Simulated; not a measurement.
Reactions of CH5O4V (`C[O][V](=[O])([OH])[OH]`).

Computed with an electronic-structure code on PBE0-D4/def2-TZVP structures; ΔE is electronic, products minus reactants. CCSD(T)/CBS adds triple-zeta CCSD(T) − MP2 to the extrapolated MP2 energy (def2 sets, frozen cores). Elements past krypton have def2 core potentials. For Cd, Ga, V, W outer-core shells are correlated without core-valence functions, which leaves a few kJ/mol of doubt a bond. Scalar relativity is left out up to krypton. Each species was taken in one conformer, which may not be the lowest.

Problem. Order these by ΔE at CCSD(T)/CBS, lowest first. (Estimate.)
A. `C[O][V](=[O])([OH])[OH]` + `[O]=[W]([OH])([F])=[S]` → `[O]=[V]([OH])([OH])[OH]` + `C[O][W](=[O])([F])=[S]`
B. `C[O][V](=[O])([OH])[OH]` + `NB(O)O[SiH3]` → `COB(N)O[SiH3]` + `[O]=[V]([OH])([OH])[OH]`
C. `C[O][V](=[O])([OH])[OH]` + `O=C[SiH](O)CF` → `C[O][V](=[O])([OH])[F]` + `O=C[SiH](O)CO`
D. `C[O][V](=[O])([OH])[OH]` + `[Cl][GaH2]` → `[O]=[V]([OH])([OH])[Cl]` + `C[O][GaH2]`
E. `C[O][V](=[O])([OH])[OH]` + `[NH2][Cd][NH2]` → `[NH2][V](=[O])([OH])[OH]` + `C[O][Cd][NH2]`

Solution. C (-41.5 kJ/mol), A (-9.0 kJ/mol), B (+4.8 kJ/mol), D (+44.1 kJ/mol), E (+62.2 kJ/mol).

Largest T1 diagnostic: 0.033, for `[NH2][V](=[O])([OH])[OH]`, so its coupled-cluster energy is less sure.

Wall-clock times of runs on species here: PBE0-D4/def2-TZVP vibrational analysis (12 runs), 6 s to 3.5 min each. They ran on 2 to 4 threads of various AMD EPYC, Arm Neoverse and Intel Xeon processors (where recorded), plus one NVIDIA H100 GPU for 2 of the runs. Some shared hosts and GPUs; development build.
